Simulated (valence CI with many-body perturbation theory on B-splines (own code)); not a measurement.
E1 line list for Fm68+

Level of theory: relativistic CI+MBPT: four valence electrons over a frozen Dirac-Fock core [Ar] 3d10, a basis of 11 s, 11 p, 9 d, 7 f, 5 g, 2 h, 1 i functions for each j, with the one-electron correlation potential Σ1, the two-electron term Σ2, the three-electron term Σ3, Breit, model QED; selected CI, second order for the rest (own B-spline code, finite nucleus).

No measured spectrum was set against this ion. As an estimate, large intervals hold to a few tenths of a per cent, small ones and those within an open d or f shell to about a per cent.

Lines 201 to 246 of 246 in falling wavelength, among levels below 1574.8 eV, chosen from the strongest by gf and those to the six lowest levels. Wavelengths and rates use the calculated energies. Electric multipoles are in the length gauge, E1 and E2 with the static RPA response of the core. Weak lines are less certain than strong ones. Lines between different terms over intervals too small for the method are left out, as are lines whose strength nearly cancels. The highest levels of a list are the least certain.

Levels are named by their leading jj configuration (3d3/2^4 stands for four electrons in 3d with j = 3/2), which in mixed levels can hold well under half, so a name can repeat and another be missing. Letters in brackets count levels of one name in rising energy.

| λ vac (nm) | Upper | Lower | A (s⁻¹) | S (a.u.) with core polarisation | S without |
| --- | --- | --- | --- | --- | --- |
| 1.600 | (4s^2 4d3/2^2) J=2 | (4s^2 4p1/2 4d3/2) J=2 | 9.21e+12 | 9.31e-02 | 9.76e-02 |
| 1.598 | (4s 4p1/2 4p3/2 4d5/2) J=1 [a] | (4s^2 4p1/2 4d3/2) J=2 | 4.91e+10 | 2.97e-04 | 3.10e-04 |
| 1.588 | (4s 4p1/2 4p3/2 4d5/2) J=2 [b] | (4s^2 4p1/2 4d3/2) J=2 | 2.87e+12 | 2.83e-02 | 2.97e-02 |
| 1.585 | (4s 4p1/2 4p3/2 4d3/2) J=1 [d] | (4s 4p1/2^2 4p3/2) J=2 | 8.29e+10 | 4.89e-04 | 5.13e-04 |
| 1.579 | (4s 4p1/2 4p3/2 4d5/2) J=3 [c] | (4s^2 4p1/2 4d3/2) J=2 | 1.26e+09 | 1.71e-05 | 1.79e-05 |
| 1.579 | (4s 4p1/2 4p3/2 4d3/2) J=2 [d] | (4s 4p1/2^2 4p3/2) J=2 | 5.88e+11 | 5.71e-03 | 5.99e-03 |
| 1.570 | (4s 4p1/2 4p3/2 4d5/2) J=1 [b] | (4s^2 4p1/2 4d3/2) J=2 | 2.73e+09 | 1.56e-05 | 1.62e-05 |
| 1.561 | (4s 4p1/2^2 4f5/2) J=2 | (4s^2 4p1/2 4p3/2) J=2 | 3.42e+10 | 3.21e-04 | 3.36e-04 |
| 1.557 | (4s 4p1/2^2 4f5/2) J=3 | (4s^2 4p1/2 4p3/2) J=2 | 2.06e+09 | 2.68e-05 | 2.81e-05 |
| 1.552 | (4s 4p1/2 4p3/2 4d5/2) J=1 [c] | (4s^2 4p1/2 4d3/2) J=2 | 7.59e+09 | 4.20e-05 | 4.37e-05 |
| 1.549 | (4s 4p1/2^2 4f5/2) J=2 | (4s^2 4p1/2 4p3/2) J=1 | 9.64e+09 | 8.84e-05 | 9.26e-05 |
| 1.548 | (4s 4p1/2 4p3/2 4d5/2) J=2 [c] | (4s^2 4p1/2 4d3/2) J=2 | 8.43e+09 | 7.72e-05 | 8.08e-05 |
| 1.545 | (4s 4p1/2 4p3/2 4d5/2) J=3 [d] | (4s^2 4p1/2 4d3/2) J=2 | 3.66e+09 | 4.66e-05 | 4.89e-05 |
| 1.540 | (4s 4p1/2 4p3/2 4d5/2) J=2 [d] | (4s^2 4p1/2 4d3/2) J=2 | 1.57e+08 | 1.42e-06 | 1.48e-06 |
| 1.524 | (4s 4p1/2 4p3/2 4d5/2) J=2 [a] | (4s 4p1/2^2 4p3/2) J=1 | 8.77e+09 | 7.67e-05 | 8.02e-05 |
| 1.496 | (4s^2 4d3/2^2) J=2 | (4s 4p1/2^2 4p3/2) J=1 | 5.36e+09 | 4.43e-05 | 4.62e-05 |
| 1.494 | (4s 4p1/2 4p3/2 4d5/2) J=1 [a] | (4s 4p1/2^2 4p3/2) J=1 | 3.42e+11 | 1.69e-03 | 1.77e-03 |
| 1.489 | (4s 4p1/2^2 4f7/2) J=3 | (4s^2 4p1/2 4p3/2) J=2 | 1.05e+09 | 1.20e-05 | 1.25e-05 |
| 1.486 | (4s 4p1/2 4p3/2 4d5/2) J=2 [b] | (4s 4p1/2^2 4p3/2) J=1 | 1.64e+11 | 1.33e-03 | 1.39e-03 |
| 1.485 | (4s 4p1/2 4p3/2 4d5/2) J=2 [a] | (4s 4p1/2^2 4p3/2) J=2 | 7.74e+10 | 6.25e-04 | 6.55e-04 |
| 1.470 | (4s 4p1/2 4p3/2 4d5/2) J=3 [a] | (4s 4p1/2^2 4p3/2) J=2 | 1.90e+11 | 2.08e-03 | 2.18e-03 |
| 1.470 | (4s 4p1/2 4p3/2 4d5/2) J=1 [b] | (4s 4p1/2^2 4p3/2) J=1 | 5.96e+10 | 2.81e-04 | 2.95e-04 |
| 1.469 | (4s^2 4d3/2^2) J=0 | (4s 4p1/2^2 4p3/2) J=1 | 1.67e+10 | 2.61e-05 | 2.73e-05 |
| 1.468 | (4s^2 4p3/2 4d5/2) J=2 | (4s^2 4p1/2 4p3/2) J=2 | 1.79e+10 | 1.40e-04 | 1.46e-04 |
| 1.459 | (4s 4p1/2 4p3/2 4d5/2) J=3 [b] | (4s 4p1/2^2 4p3/2) J=2 | 9.09e+10 | 9.75e-04 | 1.02e-03 |
| 1.458 | (4s^2 4d3/2^2) J=2 | (4s 4p1/2^2 4p3/2) J=2 | 1.44e+10 | 1.10e-04 | 1.16e-04 |
| 1.457 | (4s^2 4p3/2 4d5/2) J=2 | (4s^2 4p1/2 4p3/2) J=1 | 7.35e+09 | 5.61e-05 | 5.89e-05 |
| 1.456 | (4s 4p1/2 4p3/2 4d5/2) J=1 [a] | (4s 4p1/2^2 4p3/2) J=2 | 6.64e+09 | 3.04e-05 | 3.20e-05 |
| 1.454 | (4s 4p1/2 4p3/2 4d5/2) J=1 [c] | (4s 4p1/2^2 4p3/2) J=1 | 5.84e+09 | 2.66e-05 | 2.81e-05 |
| 1.453 | (4s 4p1/2 4p3/2 4d5/2) J=0 | (4s 4p1/2^2 4p3/2) J=1 | 8.12e+11 | 1.23e-03 | 1.29e-03 |
| 1.451 | (4s 4p1/2 4p3/2 4d5/2) J=2 [c] | (4s 4p1/2^2 4p3/2) J=1 | 1.13e+09 | 8.54e-06 | 8.95e-06 |
| 1.448 | (4s 4p1/2 4p3/2 4d5/2) J=2 [b] | (4s 4p1/2^2 4p3/2) J=2 | 1.11e+11 | 8.30e-04 | 8.69e-04 |
| 1.443 | (4s 4p1/2 4p3/2 4d5/2) J=2 [d] | (4s 4p1/2^2 4p3/2) J=1 | 8.07e+10 | 5.99e-04 | 6.27e-04 |
| 1.441 | (4s 4p1/2 4p3/2 4d5/2) J=3 [c] | (4s 4p1/2^2 4p3/2) J=2 | 1.38e+11 | 1.43e-03 | 1.49e-03 |
| 1.438 | (4s^2 4p3/2 4d5/2) J=3 | (4s^2 4p1/2 4p3/2) J=2 | 1.28e+10 | 1.31e-04 | 1.38e-04 |
| 1.433 | (4s 4p1/2 4p3/2 4d5/2) J=1 [b] | (4s 4p1/2^2 4p3/2) J=2 | 8.39e+10 | 3.66e-04 | 3.83e-04 |
| 1.429 | (4s^2 4p3/2 4d5/2) J=1 | (4s^2 4p1/2 4p3/2) J=2 | 5.88e+10 | 2.54e-04 | 2.65e-04 |
| 1.419 | (4s^2 4p3/2 4d5/2) J=1 | (4s^2 4p1/2 4p3/2) J=1 | 1.47e+10 | 6.20e-05 | 6.50e-05 |
| 1.418 | (4s 4p1/2 4p3/2 4d5/2) J=1 [c] | (4s 4p1/2^2 4p3/2) J=2 | 7.63e+09 | 3.22e-05 | 3.33e-05 |
| 1.415 | (4s 4p1/2 4p3/2 4d5/2) J=2 [c] | (4s 4p1/2^2 4p3/2) J=2 | 9.41e+09 | 6.58e-05 | 6.87e-05 |
| 1.412 | (4s 4p1/2 4p3/2 4d5/2) J=3 [d] | (4s 4p1/2^2 4p3/2) J=2 | 4.40e+10 | 4.28e-04 | 4.49e-04 |
| 1.408 | (4s 4p1/2 4p3/2 4d5/2) J=2 [d] | (4s 4p1/2^2 4p3/2) J=2 | 1.59e+11 | 1.09e-03 | 1.15e-03 |
| 1.054 | (4s 4p1/2 4p3/2^2) J=1 [a] | (4s^2 4p1/2^2) J=0 | 4.01e+09 | 6.97e-06 | 7.24e-06 |
| 1.051 | (4s 4p1/2 4p3/2^2) J=1 [b] | (4s^2 4p1/2^2) J=0 | 5.22e+09 | 8.96e-06 | 9.29e-06 |
| 0.9900 | (4s^2 4p3/2 4d3/2) J=1 | (4s^2 4p1/2^2) J=0 | 5.82e+07 | 8.36e-08 | 9.20e-08 |
| 0.9105 | (4s^2 4p3/2 4d5/2) J=1 | (4s^2 4p1/2^2) J=0 | 4.24e+09 | 4.73e-06 | 5.00e-06 |

The run behind this needed 3.5 min on one thread of Arm Neoverse V1. The host was shared with other jobs, which can slow a run.
